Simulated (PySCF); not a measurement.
**Substituent effects on chemical shifts**

Parent skeleton `[CH2:1]=[CH:2][O:3][SiH3:4]`; one hydrogen on atom 4 is replaced by X. Hydrogens on one atom are averaged.

Computed data (PySCF 2.14): coordinates at the PBE0-D3(BJ)/def2-SVP level, shielding tensors at PBE0/pcSseg-1 (GIAO). Non-relativistic Hamiltonian, one averaged value for each set of equivalent atoms, no solvent, one computed conformer.

δ = σ(ref) − σ, references computed at the same level: 13C (184.41 ppm) and 29Si (351.99 ppm) and 1H (31.27 ppm) against TMS; 17O (334.56 ppm) against H2O.

Parent (X = H): C1 94.3, C2 158.7, O3 105.5, Si4 -36.8, H(C1) 4.31, H(C2) 6.60, H(Si4) 4.86 ppm. Effects are Δδ = δ(X) − δ(H), positive for deshielding.

Known members:
```json
{"X": "SSiH3", "C1": "+0.9", "C2": "-0.9", "O3": "+16.1", "Si4": "+32.2", "H(C1)": "+0.01", "H(C2)": "-0.02", "H(Si4)": "+0.61"}
{"X": "CH2CN", "C1": "+1.8", "C2": "-1.4", "O3": "+10.1", "Si4": "+18.5", "H(C1)": "+0.11", "H(C2)": "-0.08", "H(Si4)": "+0.18"}
{"X": "allyl", "C1": "+5.3", "C2": "-3.5", "O3": "+9.8", "Si4": "+34.4", "H(C1)": "+0.31", "H(C2)": "-0.23", "H(Si4)": "+0.01"}
{"X": "cBu", "C1": "-0.1", "C2": "-0.2", "O3": "+14.0", "Si4": "+19.4", "H(C1)": "+0.02", "H(C2)": "-0.03", "H(Si4)": "+0.04"}
{"X": "COCH3", "C1": "+7.3", "C2": "-6.2", "O3": "+3.8", "Si4": "-14.1", "H(C1)": "+0.45", "H(C2)": "-0.16", "H(Si4)": "-0.27"}
```

Four more derivatives gave (Δδ, ppm):
| compound | C1 | C2 | O3 | Si4 | H(C1) | H(C2) | H(Si4) |
| --- | --- | --- | --- | --- | --- | --- | --- |
| 1 | +0.6 | -0.9 | +11.5 | +33.4 | +0.00 | -0.05 | +0.55 |
| 2 | +1.1 | -2.5 | +29.5 | +3.1 | -0.10 | -0.16 | +0.14 |
| 3 | -1.6 | +1.6 | +6.2 | +9.5 | -0.31 | +0.22 | +0.23 |
| 4 | +8.0 | -4.4 | -1.5 | -8.6 | +0.44 | +0.92 | +0.14 |

Their substituents are BMe2, COOH, OiPr, SCH3. Which is which?

## Answers

1: X = SCH3 (C=CO[SiH2]SC); 2: X = OiPr (C=CO[SiH2]OC(C)C); 3: X = BMe2 (C=CO[SiH2]B(C)C); 4: X = COOH (C=CO[SiH2]C(=O)O).

Experimental scales use liquid or dissolved standards, which lie at an offset from isolated H2O (liquid H2O: subtract about 36 ppm).

Timing: 10 timed runs behind this (PBE0/pcSseg-1 NMR shielding; inputs of 10 to 20 atoms) took 6.1 to 65 s of wall time each (median 27 s), on one thread of various Arm Neoverse and Intel Xeon processors. The hosts were shared with other jobs.
